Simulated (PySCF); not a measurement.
NMR problem set

Method: NMR shieldings at PBE0/pcSseg-1/GIAO, GFN2-xTB structure, in PySCF 2.14 (relativity neglected, no solvent model, single conformer, equivalent nuclei averaged).

δ = σ(ref) − σ, references computed at the same level: TMS for 1H (σ = 31.72 ppm) and 13C (σ = 186.93 ppm). Where no couplings were computed, multiplicities follow the n + 1 count of equivalent neighbours, and m marks all less simple cases (inequivalent or close neighbours, rings, F or P nearby). Shifts are as computed. Against solution values, carbons near 30 ppm lie about +3 ppm off and those near 130 ppm about +5 ppm. Of 1211 compounds with measured shifts, 218 miss one by over three times the rms of a fit or turn the order of signals round; such compounds aren't used in these exercises. OH and NH positions are gas-phase values without hydrogen bonding to other molecules.

Problem. C6H9NO. 1H NMR (300 MHz, computed): δ 4.04 (m, 2H), 4.03 (m, 2H), 2.87 (m, 1H), 1.79 (m, 2H), 1.49 (m, 2H). 13C{1H} NMR (computed): δ 126.1, 67.6, 32.6, 24.9. What is it?

Solution. SMILES N#CC1CCOCC1. Rings plus π bonds: 3 (1 ring in the answer). 4 carbon signals for 6 carbons: some carbons are equivalent by symmetry or fast rotation. Carbon types of the structure: 1 × C, 1 × CH, 4 × CH2, which accounts for all hydrogens. δC 126.1: nitrile carbon; typical of a nitrile. δC 67.6: sp3 CH2 bonded to O; the inductive effect lowers its shielding. δC 24.9: sp3 CH α to a nitrile; saturated and bonded to C and H only. δH 4.04, 4.03: hydrogen on an sp3 CH2 bonded to O; its carbon carries O, which withdraws density.

This is the structure that produced the data.

Problem. C6H9NO. 1H NMR (300 MHz, computed): δ 7.19 (m, 1H), 6.30 (m, 1H), 2.96 (s, 3H), 2.33 (s, 3H), 1.93 (br s, 1H). 13C{1H} NMR (computed): δ 143.2 (CH), 140.0 (C), 134.9 (C), 107.2 (CH), 35.2 (CH3), 12.9 (CH3). What is it?

Solution. `CNc1ccoc1C`. Rings plus π bonds: 3 (1 ring in the answer). 6 carbon signals for 6 carbons: no two carbons are equivalent. Carbon types of the structure: 2 × C, 2 × CH, 2 × CH3, leaving 1 H on heteroatoms. δC 143.2: aromatic CH next to the ring oxygen. δC 140.0: aromatic carbon bearing nitrogen; the electronegative substituent deshields the carbon that carries it. δC 134.9: substituted aromatic carbon next to the ring oxygen. δC 107.2: aromatic CH; resonance donation from the substituent shields this position.

The shifts were computed for this structure.

Of two timed runs behind this (PBE0/pcSseg-1 NMR shielding; inputs of 17 atoms), the shorter needed 16 s of wall time and the longer 25 s, on one thread of AMD EPYC 9B45 or Arm Neoverse V2. The hosts were shared with other jobs.
